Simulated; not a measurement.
Ligand-field states of Mn(bpy)Br2 (C₁₀H₈Br₂MnN₂) at its PBE-D4/def2-SVP geometry (relaxed as a sextet).

Cartesian coordinates in Å:
```
Mn -0.596 0.028 -2.453
N 0.458 1.160 -0.936
C 1.226 2.229 -1.220
C 2.074 2.814 -0.275
C 2.146 2.243 1.007
C 1.371 1.114 1.294
C 0.524 0.591 0.298
C -0.333 -0.600 0.492
C -0.631 -1.149 1.754
C -1.456 -2.276 1.830
C -1.983 -2.818 0.646
C -1.661 -2.208 -0.570
N -0.843 -1.141 -0.646
H 1.162 2.608 -2.253
H 2.672 3.695 -0.545
H 2.815 2.664 1.772
H 1.439 0.630 2.277
H -0.237 -0.687 2.669
H -1.701 -2.718 2.807
H -2.643 -3.697 0.661
H -2.080 -2.564 -1.525
Br 1.184 -0.139 -4.042
Br -2.905 0.219 -3.045
```

CASSCF(5,5) on the Mn 3d shell in def2-SVP, averaged with equal weights over 1 sextet and 12 quartets and 9 doublets, then SC-NEVPT2; no spin–orbit coupling. The space holds no ligand orbitals and no second d shell, so covalent complexes are described poorly.

Question: Estimate the states' energies above the lowest.

Answer: 
```csv
state,CASSCF (eV),NEVPT2 (eV)
sextet 1,0.00,0.00
quartet 1,3.22,2.78
quartet 2,3.50,3.12
quartet 3,3.54,3.16
quartet 4,3.64,3.30
quartet 5,3.67,3.34
quartet 6,3.68,3.36
quartet 7,3.70,3.38
quartet 8,3.73,3.42
quartet 9,3.74,3.44
quartet 10,4.26,3.77
quartet 11,4.30,3.84
quartet 12,4.44,3.88
doublet 1,4.85,4.34
doublet 2,4.88,4.39
doublet 3,4.96,4.51
doublet 4,4.99,4.54
doublet 5,5.00,4.55
doublet 6,5.08,4.63
doublet 7,5.19,4.81
doublet 8,5.20,4.82
doublet 9,5.22,4.85
```
The lowest NEVPT2 state is a sextet. Run time 7.1 min (2 threads of AMD EPYC 7R13 on a shared host and a share (18 GiB) of an NVIDIA H100 80GB HBM3), peak host memory 2.6 GiB.
